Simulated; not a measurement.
Ra18+, 70 electrons, occupied as [Xe] 4f14 5d2 (the NIST ground configuration).

Method: scalar-relativistic Kohn-Sham, BLYP, spin-polarised, spherical densities, finite nucleus; open shells are filled with parallel spins first (spin-orbit coupling, left out, can overturn this in heavy ions); Fermi nuclear charge, rms radius 5.7211 fm; computed with a radial shooting solver on a logarithmic mesh with Libxc functionals.

Energy parts (eV):
| part | energy |
|---|---|
| total | -676316.32 |
| kinetic | 781500.67 |
| electron-nucleus | -1674242.56 |
| Hartree | 227943.08 |
| exchange-correlation | -11517.50 |

Orbitals (lengths in bohr, moments of r in powers of bohr; <r^-3> diverges for s and p1/2; r(90%) holds 90 % of the orbital's charge):
| orbital | occ. | eigenvalue (eV) | <r^-3> | r(90%) |
|---|---|---|---|---|
| 1s up | 1 | -104509.5 | - | 0.0269 |
| 1s down | 1 | -104509.5 | - | 0.0269 |
| 2s up | 1 | -19518.56 | - | 0.0954 |
| 2s down | 1 | -19518.10 | - | 0.0954 |
| 2p up | 3 | -16515.70 | 39420 | 0.0922 |
| 2p down | 3 | -16515.31 | 39420 | 0.0922 |
| 3s up | 1 | -5119.936 | - | 0.232 |
| 3s down | 1 | -5119.741 | - | 0.232 |
| 3p up | 3 | -4275.692 | 9408 | 0.241 |
| 3p down | 3 | -4275.478 | 9408 | 0.241 |
| 3d up | 5 | -3491.458 | 1087 | 0.226 |
| 3d down | 5 | -3491.112 | 1087 | 0.226 |
| 4s up | 1 | -1529.527 | - | 0.491 |
| 4s down | 1 | -1529.088 | - | 0.491 |
| 4p up | 3 | -1252.240 | 2428 | 0.531 |
| 4p down | 3 | -1251.818 | 2427 | 0.530 |
| 4d up | 5 | -955.8037 | 253.9 | 0.565 |
| 4d down | 5 | -955.2994 | 253.9 | 0.565 |
| 4f up | 7 | -635.4727 | 55.70 | 0.593 |
| 4f down | 7 | -634.8997 | 55.78 | 0.592 |
| 5s up | 1 | -586.1562 | - | 0.985 |
| 5s down | 1 | -583.5942 | - | 0.984 |
| 5p up | 3 | -496.2454 | 622.7 | 1.09 |
| 5p down | 3 | -493.2936 | 626.9 | 1.09 |
| 5d up | 2 | -393.5866 | 59.91 | 1.23 |
| 5d down | 0 | -390.4525 | 60.10 | 1.23 |
| 6s up | 0 | -306.7049 | - | 1.74 |
| 6s down | 0 | -305.0439 | - | 1.75 |
| 6p up | 0 | -270.3961 | 233.8 | 1.90 |
| 6p down | 0 | -269.2993 | 228.8 | 1.91 |

The highest occupied level is 5d up at -393.59 eV. The density falls to 0.001 e/bohr^3 at r = 1.85 bohr. Spin moment in Bohr magnetons: 2. Summed over all electrons, <r^2> = 12.52 bohr^2, which gives a Langevin (diamagnetic) susceptibility term of -9.92 x 10^-6 cm^3/mol. For comparison, the ionisation energy in NIST's Atomic Spectra Database is 409 eV (theoretical). In exact Kohn-Sham theory the highest level is minus the ionisation energy, but local and semilocal functionals leave it too shallow, through self-interaction and a potential that decays too fast; potentials with the right tail come closer. The spin density at the nucleus is -39.17 e/bohr^3 (1s -0.81, 2s -7.24, 3s 0.31, 4s 6.43, 5s -37.86). The electron density at the nucleus is 4.85e+06 e/bohr^3 (large components only).

Cost: the run behind this took 0.3 s of wall time on one thread (processor not recorded).
